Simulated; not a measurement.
The numbers below are computed, except where a source is named.
Bk3+, configuration [Rn] 5f8.

Code: a radial shooting solver on a logarithmic mesh with Libxc functionals. Model: Dirac Kohn-Sham, PBE, spin-unpolarised, spherical densities, point nucleus; open shells are shared between the two j in proportion to 2j + 1.

Energy parts (hartree):
part                       energy
total                 -32227.5381
kinetic                40873.8851
electron-nucleus      -84397.0020
Hartree                11823.9058
exchange-correlation    -528.3270

Orbitals (lengths in bohr, moments of r in powers of bohr; r(max) is where P^2 peaks):
1s1/2: occ. 2; eigenvalue (hartree) -4852.344; <r> 0.01257; <1/r> 136.2; r(max) 0.007332; <r^4> 1.462e-07; small-component weight 1.45e-01
2s1/2: occ. 2; eigenvalue (hartree) -925.6752; <r> 0.05193; <1/r> 34.81; r(max) 0.04463; <r^4> 0.00001930; small-component weight 3.45e-02
2p1/2: occ. 2; eigenvalue (hartree) -893.6809; <r> 0.04175; <1/r> 34.64; r(max) 0.03137; <r^4> 0.00001088; small-component weight 3.46e-02
2p3/2: occ. 4; eigenvalue (hartree) -709.8418; <r> 0.05271; <1/r> 24.24; r(max) 0.04098; <r^4> 0.00002260; small-component weight 2.86e-02
3s1/2: occ. 2; eigenvalue (hartree) -238.3382; <r> 0.1356; <1/r> 12.56; r(max) 0.1264; <r^4> 0.0006859; small-component weight 1.19e-02
3p1/2: occ. 2; eigenvalue (hartree) -223.8781; <r> 0.1270; <1/r> 12.44; r(max) 0.1167; <r^4> 0.0005769; small-component weight 1.19e-02
3p3/2: occ. 4; eigenvalue (hartree) -180.9231; <r> 0.1467; <1/r> 9.677; r(max) 0.1356; <r^4> 0.0009812; small-component weight 1.01e-02
3d3/2: occ. 4; eigenvalue (hartree) -158.6852; <r> 0.1261; <1/r> 9.581; r(max) 0.1039; <r^4> 0.0006121; small-component weight 9.99e-03
3d5/2: occ. 6; eigenvalue (hartree) -150.2584; <r> 0.1317; <1/r> 9.058; r(max) 0.1088; <r^4> 0.0007099; small-component weight 9.56e-03
4s1/2: occ. 2; eigenvalue (hartree) -63.34024; <r> 0.2933; <1/r> 5.385; r(max) 0.2806; <r^4> 0.01355; small-component weight 4.42e-03
4p1/2: occ. 2; eigenvalue (hartree) -56.74004; <r> 0.2909; <1/r> 5.265; r(max) 0.2762; <r^4> 0.01364; small-component weight 4.31e-03
4p3/2: occ. 4; eigenvalue (hartree) -45.24330; <r> 0.3288; <1/r> 4.319; r(max) 0.3123; <r^4> 0.02191; small-component weight 3.62e-03
4d3/2: occ. 4; eigenvalue (hartree) -34.94472; <r> 0.3234; <1/r> 4.144; r(max) 0.2993; <r^4> 0.02227; small-component weight 3.41e-03
4d5/2: occ. 6; eigenvalue (hartree) -32.87450; <r> 0.3344; <1/r> 3.960; r(max) 0.3094; <r^4> 0.02528; small-component weight 3.25e-03
4f5/2: occ. 6; eigenvalue (hartree) -19.31114; <r> 0.3190; <1/r> 3.713; r(max) 0.2599; <r^4> 0.02461; small-component weight 2.91e-03
4f7/2: occ. 8; eigenvalue (hartree) -18.74787; <r> 0.3243; <1/r> 3.643; r(max) 0.2643; <r^4> 0.02614; small-component weight 2.84e-03
5s1/2: occ. 2; eigenvalue (hartree) -15.18094; <r> 0.6012; <1/r> 2.426; r(max) 0.5750; <r^4> 0.2285; small-component weight 1.50e-03
5p1/2: occ. 2; eigenvalue (hartree) -12.52178; <r> 0.6217; <1/r> 2.311; r(max) 0.5886; <r^4> 0.2680; small-component weight 1.39e-03
5p3/2: occ. 4; eigenvalue (hartree) -9.62864; <r> 0.7017; <1/r> 1.953; r(max) 0.6615; <r^4> 0.4352; small-component weight 1.14e-03
5d3/2: occ. 4; eigenvalue (hartree) -5.76778; <r> 0.7728; <1/r> 1.734; r(max) 0.7048; <r^4> 0.6907; small-component weight 9.34e-04
5d5/2: occ. 6; eigenvalue (hartree) -5.33662; <r> 0.8004; <1/r> 1.662; r(max) 0.7279; <r^4> 0.7966; small-component weight 8.79e-04
5f5/2: occ. 3.42857; eigenvalue (hartree) -1.19113; <r> 1.147; <1/r> 1.156; r(max) 0.8824; <r^4> 5.078; small-component weight 4.57e-04
5f7/2: occ. 4.57143; eigenvalue (hartree) -1.13316; <r> 1.179; <1/r> 1.125; r(max) 0.9000; <r^4> 5.756; small-component weight 4.36e-04
6s1/2: occ. 2; eigenvalue (hartree) -3.01354; <r> 1.315; <1/r> 1.022; r(max) 1.208; <r^4> 5.328; small-component weight 3.69e-04
6p1/2: occ. 2; eigenvalue (hartree) -2.22044; <r> 1.457; <1/r> 0.9105; r(max) 1.309; <r^4> 8.331; small-component weight 2.98e-04
6p3/2: occ. 4; eigenvalue (hartree) -1.74190; <r> 1.691; <1/r> 0.7623; r(max) 1.508; <r^4> 15.14; small-component weight 2.21e-04

The highest occupied level is 5f7/2 at -30.835 eV. The density falls to 0.001 e/bohr^3 at r = 3.43 bohr. Summed over all electrons, <r^2> = 49.79 bohr^2, which gives a Langevin (diamagnetic) susceptibility term of -39.4 x 10^-6 cm^3/mol. For comparison, the ionisation energy in NIST's Atomic Spectra Database is 36.0 eV (semi-empirical). In exact Kohn-Sham theory the highest level is minus the ionisation energy, but local and semilocal functionals leave it too shallow, through self-interaction and a potential that decays too fast; potentials with the right tail come closer.

Beside tabulated values, note that spin-unpolarised runs miss the spin-polarisation part of the exchange energy of open shells.

Time and hardware: the calculation behind this took 0.29 s (wall time) on one thread (processor not recorded).
